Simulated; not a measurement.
Born–Oppenheimer molecular dynamics of BrClH₄Sn (7 atoms, charge 0, multiplicity 1). It starts at the highest image of a converged band, a first-order saddle point between two minima.

Theory: RKS B3LYP/def2-SVP.

| Property | Result |
| --- | --- |
| ensemble | NVE (velocity Verlet) |
| time step | 0.5 fs |
| steps asked | 200 |
| starting velocities drawn for | 300 K |
| seed | 2566 |

Frames 1 fs apart, positions in Å.

Velocities at 5 fs (Å/ps):

```
Sn -0.41 0.00 -0.76
Cl -1.55 -0.30 2.30
H 6.37 17.75 -10.73
H -5.55 -3.24 3.75
H -6.83 -10.68 17.10
Br 1.28 0.21 -0.15
H 7.05 -9.62 11.29
```

```xyz
7
Properties=species:S:1:pos:R:3 time_fs=5 energy_less_start_eV=0.103 T=141
Sn -0.204 -0.001 -0.150
Cl 0.003 -0.001 2.611
H 1.466 0.090 -0.062
H -0.728 1.530 -0.864
H -0.703 -1.482 -0.746
Br -2.806 0.001 1.147
H -1.340 -0.051 2.368
7
Properties=species:S:1:pos:R:3 time_fs=6 energy_less_start_eV=0.098 T=149
Sn -0.204 -0.001 -0.151
Cl 0.001 -0.002 2.613
H 1.475 0.108 -0.072
H -0.733 1.524 -0.859
H -0.710 -1.494 -0.730
Br -2.804 0.001 1.147
H -1.337 -0.060 2.379
7
Properties=species:S:1:pos:R:3 time_fs=7 energy_less_start_eV=0.083 T=172
Sn -0.205 -0.001 -0.152
Cl 0.000 -0.002 2.616
H 1.491 0.125 -0.080
H -0.736 1.512 -0.854
H -0.717 -1.511 -0.717
Br -2.803 0.002 1.147
H -1.342 -0.070 2.389
7
Properties=species:S:1:pos:R:3 time_fs=8 energy_less_start_eV=0.068 T=194
Sn -0.205 -0.001 -0.153
Cl 0.000 -0.002 2.618
H 1.509 0.141 -0.086
H -0.737 1.496 -0.847
H -0.723 -1.529 -0.706
Br -2.802 0.002 1.147
H -1.354 -0.079 2.399
7
Properties=species:S:1:pos:R:3 time_fs=9 energy_less_start_eV=0.064 T=201
Sn -0.206 -0.001 -0.154
Cl -0.001 -0.003 2.621
H 1.529 0.156 -0.090
H -0.737 1.477 -0.841
H -0.727 -1.547 -0.696
Br -2.801 0.002 1.147
H -1.373 -0.087 2.407
7
Properties=species:S:1:pos:R:3 time_fs=10 energy_less_start_eV=0.074 T=186
Sn -0.207 0.000 -0.154
Cl -0.001 -0.003 2.624
H 1.546 0.169 -0.093
H -0.737 1.457 -0.837
H -0.729 -1.564 -0.687
Br -2.799 0.002 1.146
H -1.396 -0.095 2.414
7
Properties=species:S:1:pos:R:3 time_fs=11 energy_less_start_eV=0.093 T=156
Sn -0.207 0.000 -0.155
Cl -0.001 -0.003 2.627
H 1.560 0.181 -0.094
H -0.738 1.439 -0.834
H -0.727 -1.578 -0.679
Br -2.798 0.002 1.146
H -1.420 -0.102 2.420
7
Properties=species:S:1:pos:R:3 time_fs=12 energy_less_start_eV=0.114 T=125
Sn -0.208 0.000 -0.156
Cl -0.001 -0.004 2.629
H 1.568 0.190 -0.095
H -0.741 1.425 -0.835
H -0.722 -1.588 -0.670
Br -2.797 0.003 1.146
H -1.444 -0.108 2.423
7
Properties=species:S:1:pos:R:3 time_fs=13 energy_less_start_eV=0.125 T=107
Sn -0.209 0.000 -0.157
Cl -0.002 -0.004 2.632
H 1.571 0.197 -0.094
H -0.746 1.415 -0.840
H -0.714 -1.593 -0.662
Br -2.796 0.003 1.146
H -1.467 -0.112 2.424
7
Properties=species:S:1:pos:R:3 time_fs=14 energy_less_start_eV=0.123 T=111
Sn -0.209 0.000 -0.158
Cl -0.002 -0.004 2.635
H 1.566 0.201 -0.093
H -0.754 1.411 -0.850
H -0.703 -1.593 -0.654
Br -2.795 0.003 1.145
H -1.487 -0.115 2.422
7
Properties=species:S:1:pos:R:3 time_fs=15 energy_less_start_eV=0.109 T=133
Sn -0.210 0.000 -0.158
Cl -0.002 -0.005 2.638
H 1.555 0.203 -0.091
H -0.764 1.413 -0.863
H -0.688 -1.590 -0.645
Br -2.793 0.003 1.145
H -1.504 -0.116 2.417
7
Properties=species:S:1:pos:R:3 time_fs=16 energy_less_start_eV=0.090 T=162
Sn -0.210 0.000 -0.159
Cl -0.002 -0.005 2.640
H 1.539 0.203 -0.088
H -0.777 1.418 -0.880
H -0.671 -1.584 -0.638
Br -2.792 0.003 1.145
H -1.517 -0.115 2.409
```

Of the whole run (100 fs, mean temperature of the second half 1114 K): The conserved energy stayed within 0.12 meV per atom of its start (net change 0.12 meV per atom), so the integration is sound. The kinetic energy rose, since the run started high on the potential surface and went downhill. It ends in pieces (BrH3Sn + ClH), so much of that is their flight and rotation, not heat. A run of 0.1 ps of so small a system gives no equilibrium averages. The orbitals stay closed-shell, which can raise the energy where a bond breaks towards radicals; this wasn't checked here.

The run took 8.4 min on 2 threads of Arm Neoverse V2 (shared host), peak memory 0.23 GiB.
